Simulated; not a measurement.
`B[SiH2]C=N` + `N=CO` → `B[SiH2]C(=N)O` + `C=N`  (formal exchange of groups at the Si–C bond)

Program: an electronic-structure code. Geometries: PBE0-D4/def2-TZVP. ΔE: electronic, gas phase. CCSD(T)/CBS is the MP2 limit (def2-TZVPP, def2-QZVPP) plus CCSD(T) − MP2 in def2-TZVPP, frozen cores. This one scheme is used for every species. Functionals use def2-TZVPP. B3LYP here is the variant with VWN-RPA as its local correlation; programs differ in this. One conformer a species, not always the lowest.

`B[SiH2]C=N`:

Cartesian coordinates in Å:
```
B -1.649 0.940 0.420
Si -0.419 -0.543 -0.139
C 1.344 0.075 -0.473
N 2.401 -0.338 0.093
H -1.574 2.006 -0.117
H -2.490 0.798 1.258
H -0.988 -1.062 -1.422
H -0.297 -1.673 0.824
H 1.477 0.876 -1.212
H 2.195 -1.079 0.768
```

`N=CO`:

```xyz
6

N    -0.672   -0.660    0.434
C     0.231    0.161    0.129
O     0.401    0.599   -1.122
H    -0.652   -0.879    1.424
H     0.968    0.615    0.795
H    -0.276    0.165   -1.661
```

`B[SiH2]C(=N)O`:

```xyz
11

B    -0.903   -0.857   -1.768
Si    0.703   -0.230   -0.740
C     0.257    0.382    1.005
N     0.575   -0.305    2.017
O    -0.440    1.546    0.995
H    -0.756   -1.497   -2.767
H    -2.019   -0.583   -1.440
H     1.262    0.924   -1.507
H     1.750   -1.271   -0.595
H     0.252    0.102    2.900
H    -0.681    1.789    1.899
```

`C=N`:

```xyz
5

C    -0.164    0.201   -0.291
N     0.829   -0.294    0.307
H    -1.204    0.122    0.048
H     0.001    0.754   -1.218
H     0.538   -0.783    1.155
```

Task: Is it downhill or uphill in electronic energy at CCSD(T)/CBS, and by how much? (Estimate.)

Result: Computed: Uphill: ΔE = +14.1 kJ/mol.

Task: What do these levels give: PBE-D4, PBE0-D4, B3LYP-D4, ωB97X-V, ωB97M-V, B2PLYP, HF/def2-TZVPP, MP2/def2-TZVPP, SCS-MP2/def2-TZVPP, CCSD/def2-TZVPP, HF/def2-QZVPP, MP2/def2-QZVPP? (Best estimate.)

Result: The calculation gave: PBE-D4 19.7, PBE0-D4 18.5, B3LYP-D4 15.1, ωB97X-V 15.0, ωB97M-V 15.1, B2PLYP 15.5, HF/def2-TZVPP 16.2, MP2/def2-TZVPP 13.7, SCS-MP2/def2-TZVPP 13.1, CCSD/def2-TZVPP 13.8, HF/def2-QZVPP 16.5, MP2/def2-QZVPP 14.2 kJ/mol.

Largest T1 diagnostic among the species: 0.014.

Wall times of runs on species here (5 to 11 atoms): PBE0-D4/def2-TZVPP single point (4 runs), 0.8 to 2.6 s each on 2 to 4 threads; B3LYP-D4/def2-TZVPP single point (4 runs), 0.95 to 4.4 s each on 2 to 4 threads; wB97X-V/def2-TZVPP single point (4 runs), 2.7 to 8 s each on 2 to 4 threads; MP2/def2-QZVPP single point (2 runs), 21 s each on 2 to 4 threads; PBE0-D4/def2-TZVP relaxation (4 runs), 8 to 77 s each on 2 to 4 threads; CCSD(T)/def2-QZVPP single point (2 runs), 21 s to 9.2 min each on 2 threads. They ran on Arm Neoverse V1 or Arm Neoverse V2 (where recorded). Some hosts were shared, so the times are rough. The program was a development build.
